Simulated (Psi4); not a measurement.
The aim was a calculation of lithium fluoride (FLi), singlet, at a GFN2-xTB geometry (such geometries of metal compounds can be far from the true shape) with Psi4 1.11 with WB97X/6-31G.

Here is a job for Psi4.
```
memory 2 GB

molecule {
0 1
Li   -0.00000000   -0.00000000   -1.14043347
F     0.00000000    0.00000000    0.38014449
}

set {
  basis 6-31g
  scf_type conv
}

energy('wb97x')
print_variables()
```

The log (banner, timings and long lists left out):

```
Traceback (most recent call last):
  File "psi4", line 375, in <module>
  File "<string>", line 22, in <module>

RuntimeError:
Fatal Error: CONV is not a valid choice
The most recent 5 function calls were:

psi::PsiException::PsiException(std::__cxx11::basic_string<char, std::char_traits<char>, std::allocator<char> >, char const*, int)
psi::Data::assign(std::__cxx11::basic_string<char, std::char_traits<char>, std::allocator<char> >)
psi::Options::set_global_str(std::__cxx11::basic_string<char, std::char_traits<char>, std::allocator<char> > const&, std::__cxx11::basic_string<char, std::char_traits<char>, std::allocator<char> > const&)

Printing out the relevant lines from the Psithon --> Python processed input file:
    Li   -0.00000000   -0.00000000   -1.14043347
    F     0.00000000    0.00000000    0.38014449
    """)
    core.IO.set_default_namespace("")
    core.set_global_option("BASIS", "6-31g")
--> core.set_global_option("SCF_TYPE", "conv")
    energy('wb97x')
    print_variables()

!----------------------------------------------------------------------------------!
!                                                                                  !
! Fatal Error: CONV is not a valid choice                                          !
! The most recent 5 function calls were:                                           !
! psi::PsiException::PsiException(std::__cxx11::basic_string<char,                 !
!     std::char_traits<char>, std::allocator<char> >, char const*, int)            !
! psi::Data::assign(std::__cxx11::basic_string<char, std::char_traits<char>,       !
!     std::allocator<char> >)                                                      !
! psi::Options::set_global_str(std::__cxx11::basic_string<char,                    !
!     std::char_traits<char>, std::allocator<char> > const&,                       !
!     std::__cxx11::basic_string<char, std::char_traits<char>,                     !
!     std::allocator<char> > const&)                                               !
!                                                                                  !
!----------------------------------------------------------------------------------!
```

Question: Why isn't this the intended calculation, and what should change?

Answer: scf_type has a value that isn't offered. The program stops before any SCF cycle: `Fatal Error: CONV is not a valid choice`. Mend: df, pk, direct or cd, or the default.
```diff
   basis 6-31g
-  scf_type conv
 }
```
The mended run converges to -107.37180 Eh.
